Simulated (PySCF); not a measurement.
PySCF was given this input:
```python
from pyscf import gto, scf, dft

mol = gto.M(
    atom='''
B    -0.012755    0.022096   -0.709826
B     0.026135    0.015659    0.667506
''',
    basis='sto-3g',
    charge=0,
    spin=2,
    verbose=3,
)

mf = dft.UKS(mol)
mf.xc = 'r2scan'
mf.kernel()
g = mf.nuc_grad_method()
grad = g.kernel()
```

Q: What HOMO energy does R2SCAN/STO-3G, gradient run with PySCF give?

A: -2.66 eV (the highest occupied level over both spins, here a spin-down one)

This value belongs to the state on which the SCF converged, which isn't shown to be the lowest.
